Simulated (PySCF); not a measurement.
Spectra and structures to be paired. Method: PySCF, TDDFT B3LYP/def2-SVPD, vertical, gas phase, core orbitals frozen in the response. Geometries: GFN2-xTB; one conformer of each isolated species. Triplets are in the Tamm–Dancoff approximation.

A. `C=C(F)[Si]1(C)[SiH2]O[SiH2]1`
B. `C=Cc1cc(C)nnn1`
C. `OCPC1CC1`

Lowest singlet levels (six at most, fewer where fewer were computed) with oscillator strengths:

1. 205 nm (f 0.036); 194 nm (f 0.029); 190 nm (f 0.082); 183 nm (f 0.021); 176 nm (f 0.004); 172 nm (f 0.057); T1 5.24 eV
2. 400 nm (f 0.000); 372 nm (f 0.004); 313 nm (f 0.002); 299 nm (f 0.001); 253 nm (f 0.030); 237 nm (f 0.403); T1 2.47 eV
3. 243 nm (f 0.082); 229 nm (f 0.000); 224 nm (f 0.002); 216 nm (f 0.343); 213 nm (f 0.007); 211 nm (f 0.005); T1 4.12 eV

Question: Match each spectrum to its molecule.

Answer: 1 = C, 2 = B, 3 = A.
- A: S1 at 5.10 eV, HOMO→LUMO (97%); Löwdin shares by element: HOMO silicon 50%, carbon 16% or more (atoms not listed hold the other 34%); LUMO silicon 65%, oxygen 8% (atoms not listed hold the other 27%); HOMO -7.07 and LUMO -1.22 eV; point group Cs, 1 of its 6 listed states under f = 0.0005.
- B: S1 at 3.10 eV, HOMO→LUMO (99%); Löwdin shares by element: HOMO nitrogen 86%, carbon 5% or more; LUMO carbon 48% or more, nitrogen 14% or more (atoms not listed hold the other 38%); HOMO -6.50 and LUMO -2.26 eV; point group Cs, 1 of its 6 listed states under f = 0.0005.
- C: S1 at 6.04 eV, HOMO→LUMO (91%); Löwdin shares by element: HOMO phosphorus 55%, carbon 23% or more, oxygen 7% (atoms not listed hold the other 15%); LUMO phosphorus 23%, oxygen 19%, carbon 16% or more, hydrogen 13% or more (atoms not listed hold the other 28%); HOMO -6.87 and LUMO -0.01 eV.

Time and hardware: 3 timed runs behind this (TDDFT B3LYP/def2-SVPD; inputs of 15 to 17 atoms) took 34 s to 1.8 min of wall time each, on one thread of Arm Neoverse N1 or Arm Neoverse V2. The hosts were shared, so the times are rough.
